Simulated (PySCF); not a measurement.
Gas-phase reaction: InH3 + C4H6 (cyclic) = InCH3 + 3 CH2

Method: PySCF energies (xtb for GFN2) plus ideal-gas RRHO corrections (1 bar). † marks an energy on the PBE0/def2-TZVP geometry and frequencies; other levels use their own. CCSD(T) freezes the core. Open shells (unrestricted): CH2 (multiplicity 3); the rest are closed-shell singlets. GFN2 has no spin-polarisation term. B3LYP is the form with VWN-RPA correlation. In: scalar-relativistic def2 core potential, no spin-orbit coupling. InH3, InCH3: computed as isolated molecules; such fragments, hydroxides, amides, oligomers or adducts are transient or little studied in the gas. CCSD(T) isn't extrapolated to the basis-set limit.

| level | ΔH°(298 K), kJ |
|---|---|
| B3LYP/def2-TZVP† | 924 |
| CCSD(T)/def2-SVP† | 930 |
| GFN2-xTB | 1454 |
| HF/def2-TZVP† | (withheld) |
| M06-2X/def2-TZVP† | 935 |
| PBE/def2-TZVP† | 978 |
| PBE0/def2-SVP† | (withheld) |
| PBE0/def2-TZVP | (withheld) |
| LDA/def2-TZVP† | 1188 |
| ωB97M-V/def2-TZVP† | (withheld) |

Q: What belongs in the gaps?

A: 
- HF/def2-TZVP†, ΔH°(298 K), kJ: 558
- PBE0/def2-SVP†, ΔH°(298 K), kJ: 975
- PBE0/def2-TZVP, ΔH°(298 K), kJ: 953
- ωB97M-V/def2-TZVP†, ΔH°(298 K), kJ: 992
